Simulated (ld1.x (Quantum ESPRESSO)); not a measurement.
Building the ultrasoft potential for Po (PBE, fully relativistic).

ld1.x (Quantum ESPRESSO) 7.5 input, shortened:

```
&input
   title='Po', zed=84., rel=2, dft='PBE', iswitch=3,
   config='[Xe] 4f14 5d10 6s1.75 6p4.25', rel_dist='average'
 /
 &inputp
   pseudotype=3, tm=.true., lloc=-2, rcloc=0.50,
   nlcc=.true., new_core_ps=.true.,
   which_augfun='PSQ', rmatch_augfun=0.35
 /
8
6S  1  0   1.75   0.00  1.45  1.65  0.0
6S  1  0   0.00  -0.35  1.45  1.65  0.0
6P  2  1   4.25   0.00  1.80  1.90  0.0
6P  2  1   0.00   0.25  1.80  1.90  0.0
5D  3  2  10.00   0.00  0.30  0.40  0.0
5D  3  2   0.00  -0.30  0.30  0.40  0.0
4F  4  3  14.00   0.00  0.70  0.75  0.0
4F  4  3   0.00  -11.95  0.70  0.75  0.0
 &test
   configts(1)='4f14 5d10 6s1.75 6p4.25'
 /
```

Open shells are filled in proportion to 2j + 1 (rel_dist='average').

All-electron outer shells of the reference configuration (PBE, scalar-relativistic, ld1.x):

| shell | level (eV) | outermost node (bohr) | outermost maximum (bohr) |
| --- | --- | --- | --- |
| 4f | -173.57 | – | 0.34 |
| 5s | -172.34 | 0.43 | 0.76 |
| 5p | -106.62 | 0.47 | 0.83 |
| 5d | -33.63 | 0.50 | 0.99 |
| 6s | -17.16 | 0.96 | 1.79 |
| 6p | -5.79 | 1.11 | 2.30 |

**Question.** Is a potential produced?

**Answer.** No. ld1.x (Quantum ESPRESSO) 7.5 stopped with "compute_chi: chi too large beyond r_c": the function χ = (ε − T − V_loc)φ does not vanish beyond the cutoff radius. The 5d radius of 0.40 bohr lies inside the outermost node of the all-electron wave at 0.50 bohr.

Time and hardware: the run behind this lasted 0.19 s of wall time on one thread (processor not recorded).
